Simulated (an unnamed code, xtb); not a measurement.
# C5H7FN2: which of two isomers lies lower

Structure I: `CCc1c[nH]c(F)n1`, a singlet. Structure II: `CCn1cncc1F`, a singlet. Both are isolated molecules in the gas phase, relaxed with PBE-D3(BJ)/def2-SVP; the shapes shown needn't be the lowest conformers.

I (Å):

```xyz
15

C    -1.2564   -0.2380   -1.7916
C    -1.6611    1.2393   -1.7032
C    -1.0063    1.9566   -0.5611
C    -0.1622    3.0558   -0.5926
C    -0.4731    2.3517    1.4678
F    -0.3435    2.3306    2.7900
N     0.1754    3.3041    0.7372
N    -1.1855    1.5281    0.7515
H    -1.4735   -0.7493   -0.8329
H    -0.1702   -0.3437   -1.9893
H    -1.8073   -0.7609   -2.5990
H    -2.7644    1.3075   -1.5792
H    -1.4181    1.7702   -2.6471
H     0.2177    3.6709   -1.4144
H     0.7815    4.0412    1.0973
```

II (Å):

```json
{"atom": "C", "x (Å)": "-0.8240", "y (Å)": "-3.1106", "z (Å)": "0.7814"}
{"atom": "C", "x (Å)": "-1.0504", "y (Å)": "-2.0597", "z (Å)": "1.8676"}
{"atom": "C", "x (Å)": "1.0691", "y (Å)": "-1.0286", "z (Å)": "2.8638"}
{"atom": "C", "x (Å)": "1.4299", "y (Å)": "0.5836", "z (Å)": "1.4715"}
{"atom": "C", "x (Å)": "0.2748", "y (Å)": "-0.0573", "z (Å)": "1.0668"}
{"atom": "F", "x (Å)": "-0.5669", "y (Å)": "0.1473", "z (Å)": "0.0512"}
{"atom": "N", "x (Å)": "0.0313", "y (Å)": "-1.0860", "z (Å)": "1.9531"}
{"atom": "N", "x (Å)": "1.9096", "y (Å)": "-0.0438", "z (Å)": "2.6027"}
{"atom": "H", "x (Å)": "0.1151", "y (Å)": "-3.6707", "z (Å)": "0.9606"}
{"atom": "H", "x (Å)": "-0.7604", "y (Å)": "-2.6351", "z (Å)": "-0.2171"}
{"atom": "H", "x (Å)": "-1.6636", "y (Å)": "-3.8335", "z (Å)": "0.7644"}
{"atom": "H", "x (Å)": "-1.1378", "y (Å)": "-2.5304", "z (Å)": "2.8672"}
{"atom": "H", "x (Å)": "-1.9972", "y (Å)": "-1.5097", "z (Å)": "1.6864"}
{"atom": "H", "x (Å)": "1.1359", "y (Å)": "-1.7400", "z (Å)": "3.6984"}
{"atom": "H", "x (Å)": "1.9205", "y (Å)": "1.4496", "z (Å)": "1.0124"}
```

Task: Which of the two would you expect CCSD(T)/def2-SVP + ΔMP2/def2-TZVPP electronic energies to favour?

Result: Structure I; the calculation gives E(II) − E(I) = +9.6 kcal/mol.

The same difference at several levels:

| level | geometry | E(II) − E(I) (kcal/mol) | departure from the last row (kcal/mol) | job, with rough time for the two |
| --- | --- | --- | --- | --- |
| GFN2-xTB | GFN2-xTB | 0.0 | −9.6 | optimisation |
| HF/STO-3G | GFN2-xTB | +3.1 | −6.6 | single point, 0.32 s |
| r2SCAN-D4/def2-SVP | GFN2-xTB | +9.9 | +0.2 | single point, 3.3 s |
| PBE-D3(BJ)/def2-SVP | PBE-D3(BJ)/def2-SVP | +9.4 | −0.2 | optimisation, 34 s |
| HF/def2-SVP | PBE-D3(BJ)/def2-SVP | +11.1 | +1.5 | part of the CCSD(T) run |
| MP2/def2-SVP | PBE-D3(BJ)/def2-SVP | +10.3 | +0.7 | part of the CCSD(T) run |
| CCSD(T)/def2-SVP | PBE-D3(BJ)/def2-SVP | +9.9 | +0.3 | single point |
| CCSD(T)/def2-SVP + ΔMP2/def2-TZVPP | PBE-D3(BJ)/def2-SVP | +9.6 |  | single point, 86 s |

As drawn, II has 1 C–N, 1 C–H in place of 1 C–C, 1 N–H.

GFN2-xTB finds them nearly level. The largest departure from CCSD(T)/def2-SVP + ΔMP2/def2-TZVPP is that of GFN2-xTB, 9.6 kcal/mol. The last row adds to CCSD(T) the change of the MP2 difference between the two basis sets, here −0.3 kcal/mol.

With thermal terms from frequencies at re-optimised GFN2-xTB minima (ideal gas, soft modes damped towards free rotors, one conformer each, 298.15 K, 1 atm): on the last row, ΔE + ΔZPE = +9.7, ΔH = +9.6, ΔG = +9.7 kcal/mol.

The correlated steps freeze 8 core orbitals. Run with the unnamed code, xtb 6.7.1; the last row on 4 threads of Arm Neoverse V2 on a shared host.
